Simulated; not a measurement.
Ge4H6. Charge 0, multiplicity 1. Geometry PBE-D4/def2-SVP, basis def2-TZVP.

Cartesian coordinates in Å:
```
Ge 0.2087 0.2878 -1.8225
Ge -0.6880 0.4105 1.6752
Ge 1.3404 0.7250 0.3182
Ge -1.1031 -1.0709 -0.2452
H -0.5654 1.5137 -2.3730
H -0.5666 -0.2004 3.0965
H 2.1311 -0.6221 0.5681
H -0.1343 -2.2871 0.0458
H 0.9878 -0.4133 -2.9669
H -1.6106 1.6568 1.7038
```

| run | HOMO (eV) | LUMO (eV) |
| --- | --- | --- |
| A | -8.56 | -0.94 |
| B | -6.04 | -3.20 |
| C | -6.57 | -2.60 |
| D | -7.53 | -1.74 |
| E | -5.82 | -3.18 |
| F | -6.42 | -2.74 |

LC-ωPBE has ω = 0.4 bohr⁻¹. B3LYP takes the VWN-RPA correlation. The structure comes from a short search, and lower isomers may exist.

Question: The runs used B3LYP, CAM-B3LYP, LC-ωPBE, PBE, PBE0, r2SCAN. Estimate which is which.

Answer: A LC-ωPBE (range-separated); B r2SCAN (0 % exact exchange); C PBE0 (25 % exact exchange); D CAM-B3LYP (range-separated); E PBE (0 % exact exchange); F B3LYP (20 % exact exchange). Exact exchange lowers occupied and raises empty levels; among semilocal functionals meta-GGAs tend to open the gap a little, and such runs are hard to tell apart. The gap grows from 2.65 eV (PBE) to 7.62 eV (LC-ωPBE). The restricted singlet is unstable towards broken spin symmetry in Hartree–Fock (as tested in another run); at LC-ωPBE/def2-TZVP, r2SCAN-D4/def2-TZVP, PBE0-D4/def2-TZVP, CAM-B3LYP-D4/def2-TZVP and others this wasn't settled.

Wall time of the runs with 10 atoms in the input: PBE-D4/def2-TZVP single point, 2.4 s; LC-wPBE/def2-TZVP single point, 3.8 s; r2SCAN-D4/def2-TZVP single point, 4.5 s; B3LYP-D4/def2-TZVP single point, 5 s; PBE0-D4/def2-TZVP single point, 6.5 s; CAM-B3LYP-D4/def2-TZVP single point, 9.5 s. They ran on 4 threads of Intel Xeon Platinum 8223CL. Each time covers all that its run computed. The hosts were shared, so the times are rough. The program was a development build.
